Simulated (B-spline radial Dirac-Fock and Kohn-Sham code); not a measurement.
## Form factor and incoherent scattering function of U⁷³⁺

System: U⁷³⁺ in the configuration 1s2 2s2 2p6 3s2 3p6 3d1.

Input of the calculation (task.json; shells as n, l, electrons):

```json
{"items": [{
  "Z": 92,
  "q": 73,
  "cfg": [[1, 0, 2], [2, 0, 2], [2, 1, 6], [3, 0, 2], [3, 1, 6], [3, 2, 1]],
  "A": 238,
  "rrms": 5.8571,
  "do": ["scatter"],
  "s": [0.0, 0.05, 0.1, 0.15, 0.2, 0.25, 0.3, 0.35, 0.4, 0.45, 0.5, 0.6, 0.7, 0.8, 0.9, 1.0, 1.1, 1.2, 1.4, 1.6, 1.8, 2.0, 2.5, 3.0, 3.5, 4.0, 5.0, 6.0],
  "pz": [0, 0.1, 0.2, 0.3, 0.4, 0.5, 0.6, 0.8, 1.0, 1.2, 1.4, 1.6, 1.8, 2.0, 2.5, 3.0, 4.0, 5.0, 7.0, 10.0, 15.0, 20.0, 30.0, 40.0, 60.0, 100.0],
  "hv_scatter": [1000, 2000, 8047.8, 17479.3, 100000, 200000, 500000, 1000000]
}]}
```

Command: `python xray_run.py task.json out`

Method: Dirac-Fock densities. Computed with a radial finite-basis atomic code. f₀ is the Fourier transform of the spherical electron density, S the Waller-Hartree incoherent function, and s = sin θ/λ.

| s (Å⁻¹) | f₀ | S |
| --- | --- | --- |
| 0 | 19.000 | 0.000 |
| 0.05 | 18.996 | 0.005 |
| 0.1 | 18.983 | 0.018 |
| 0.15 | 18.962 | 0.041 |
| 0.2 | 18.933 | 0.073 |
| 0.25 | 18.895 | 0.113 |
| 0.3 | 18.849 | 0.163 |
| 0.35 | 18.794 | 0.220 |
| 0.4 | 18.732 | 0.287 |
| 0.45 | 18.662 | 0.361 |
| 0.5 | 18.584 | 0.444 |
| 0.6 | 18.406 | 0.631 |
| 0.7 | 18.198 | 0.847 |
| 0.8 | 17.963 | 1.089 |
| 0.9 | 17.703 | 1.354 |
| 1 | 17.419 | 1.639 |
| 1.1 | 17.114 | 1.942 |
| 1.2 | 16.789 | 2.258 |
| 1.4 | 16.092 | 2.924 |
| 1.6 | 15.345 | 3.614 |
| 1.8 | 14.569 | 4.310 |
| 2 | 13.781 | 4.999 |
| 2.5 | 11.859 | 6.620 |
| 3 | 10.151 | 8.043 |
| 3.5 | 8.753 | 9.255 |
| 4 | 7.676 | 10.274 |
| 5 | 6.276 | 11.849 |
| 6 | 5.428 | 13.013 |

f₀ starts at the number of electrons, 19, and has fallen to half at s ≈ 3.23 Å⁻¹. The sum of ⟨r²⟩ over the electrons is 0.2296 bohr².
